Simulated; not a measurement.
`[SH][GeH3]` + `CCO` → `CC[O][GeH3]` + H₂S  (ligand exchange at a Ge–S bond)

Isolated molecules relaxed with PBE0-D4/def2-TZVP; ΔE leaves out vibrations. CBS: MP2 limit from def2 TZ/QZ plus the TZ coupled-cluster correction, frozen cores. This one scheme is used for every species. Functionals use def2-TZVPP. HSE06 is defined as in plane-wave codes. For Ge outer-core shells are correlated without core-valence functions, which leaves a few kJ/mol of doubt a bond. Scalar relativity is left out up to krypton. One conformer a species, not always the lowest.

(1) Is it downhill or uphill in electronic energy at CCSD(T)/CBS, and by how much? (Best estimate.)

(2) What do these levels give: B97M-V, ωB97X-V, ωB97M-V, PBE, BLYP, r2SCAN, r2SCANh, r2SCAN0, HSE06, CAM-B3LYP, SCS-MP2/def2-TZVPP, HF/def2-QZVPP? (An estimate is asked.)

Largest T1 diagnostic among the species: 0.011.

## Answers

(1) The program gave: Uphill: ΔE = +18.7 kJ/mol.

(2) The calculation gave: B97M-V 16.8, ωB97X-V 17.8, ωB97M-V 20.2, PBE 28.7, BLYP 19.8, r2SCAN 22.6, r2SCANh 23.8, r2SCAN0 25.4, HSE06 30.1, CAM-B3LYP 16.2, SCS-MP2/def2-TZVPP 12.8, HF/def2-QZVPP 15.2 kJ/mol.

Leaving LDA and LC-ωPBE aside and taking each functional with its dispersion term where it has one, the values, not all of them listed here, spread over 14.1 kJ/mol, from CAM-B3LYP-D4 to HSE06-D4. LDA lies −3.7 kJ/mol from PBE without D4. At CCSD(T), def2-SVP lies −10.3 kJ/mol from the extrapolated value and def2-TZVPP −3.3 kJ/mol.

Wall times of runs on species here (3 to 12 atoms): CCSD(T)/def2-SVP single point (4 runs), 0.15 to 9.5 s each on 2 to 4 threads; B3LYP-D4/def2-TZVPP single point (4 runs), 0.25 to 5.5 s each on 2 to 4 threads; CCSD(T)/def2-QZVPP single point, 8 s on 2 threads; PBE0-D4/def2-TZVP vibrational analysis (4 runs), 2.9 s to 2.9 min each on 2 to 4 threads. The processor was Arm Neoverse V1 (where recorded). Some hosts were shared, so the times are rough. The program was a development build.
